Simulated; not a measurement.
Reactions of `C[NH][Al]([F])[F]`.

Calculated with an electronic-structure code (gas phase, PBE0-D4/def2-TZVP geometries, no zero-point term in ΔE). CCSD(T)/CBS adds triple-zeta CCSD(T) − MP2 to the extrapolated MP2 energy (def2 sets, frozen cores). This one scheme is used for every species. DFT in def2-TZVPP. B3LYP here is the variant with VWN-RPA as its local correlation; programs differ in this. Open shells (•) are unrestricted, without spin–orbit coupling. For Ge outer-core shells are correlated without core-valence functions, which leaves a few kJ/mol of doubt a bond. Scalar relativity is left out up to krypton. Each species was taken in one conformer, which may not be the lowest.

```csv
reaction,PBE-D4 (kJ/mol),B3LYP-D4 (kJ/mol),HF/CBS(def2) (kJ/mol),ωB97X-V (kJ/mol),CCSD(T)/CBS(def2) (kJ/mol)
`C[NH][Al]([F])[F]` + H₂O → `C[NH][Al]([OH])[F]` + H–F,46,47,54,48,48
`C[NH][Al]([F])[F]` → `[F][Al][F]`• + `C[NH]`•,407,413,312,431,440
`C[NH][Al]([F])[F]` + HCl → `C[NH][Al]([F])[Cl]` + H–F,16,22,24,20,18
`C[NH][Al]([F])[F]` + `[SH][Ge]([SH])([SH])[Cl]` → `C[NH][Al]([F])[Cl]` + `[F][Ge]([SH])([SH])[SH]`,29,32,22,24,32
`C[NH][Al]([F])[F]` + CH₃OH → `C[O][Al]([F])[F]` + CH₃NH₂,-33,-38,-46,-37,-37
`C[NH][Al]([F])[F]` → `[CH2]` (triplet) + `[NH2][Al]([F])[F]`,400,387,249,404,390
`C[NH][Al]([F])[F]` + H₂ → `[F][AlH][F]` + CH₃NH₂,65,69,51,64,69
`C[NH][Al]([F])[F]` + `CCO` → `CC[O][Al]([F])[F]` + CH₃NH₂,-34,-40,-45,-38,-38
`C[NH][Al]([F])[F]` + CH₄ → `C[NH][Al]([CH3])[F]` + H–F,171,185,205,183,181
`C[NH][Al]([F])[F]` + `OC1=CC1` → `COC1=CC1` + `[NH2][Al]([F])[F]`,-3,-7,-11,-7,-6
```

Largest T1 diagnostic: 0.015, for `[F][Al][F]`•.

Wall times of runs on species here (2 to 12 atoms): PBE0-D4/def2-TZVPP single point (23 runs), 0.05 to 17 s each; B3LYP-D4/def2-TZVPP single point (23 runs), 0.1 to 26 s each; PBE0-D4/def2-TZVP relaxation (23 runs), 0.15 s to 2.9 min each; PBE0-D4/def2-TZVP vibrational analysis (21 runs), 0.15 s to 6.2 min each. They ran on 2 to 4 threads of various AMD EPYC, Arm Neoverse and Intel Xeon processors (where recorded). Some hosts were shared, and the program was a development build.
